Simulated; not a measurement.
Species: O V. Configuration: [He] 2s2.

All-electron calculation, scalar-relativistic Kohn-Sham, PBE, spin-polarised, spherical densities, point nucleus. Program: a radial shooting solver on a logarithmic mesh with Libxc functionals.

Energy parts (eV):
total: -1860.114
kinetic: 1860.484
electron-nucleus: -4016.277
Hartree: 458.911
exchange-correlation: -163.232

Orbitals (lengths in bohr, moments of r in powers of bohr; <r^-3> diverges for s and p1/2; r(90%) holds 90 % of the orbital's charge):
orbital  occ.  eigenvalue (eV)     <r>  <r^-3>    <r^2>  r(90%)
1s          2        -620.4754  0.1986       -  0.05322   0.355
2s          2        -102.7239  0.9308       -    1.017    1.43
2p          0         -89.2565  0.8533   9.818   0.8867    1.39

The highest occupied level is 2s at -102.72 eV. The density falls to 0.001 e/bohr^3 at r = 2.13 bohr.

Run time: the run behind this took 0.08 s of wall time on one thread (processor not recorded).
